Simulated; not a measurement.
Species: H2Zn, SMILES `[ZnH2]` (charge 0, multiplicity 1), formula H2Zn.

How many basis functions does the program with frozen-core CCSD(T)/def2-TZVPP // PBE0-D3(BJ)/def2-TZVP use, how many core orbitals are frozen, and how many electrons are correlated?

92 basis functions and 5 frozen orbitals, which leaves 22 correlated electrons. Core time is of the order of seconds.
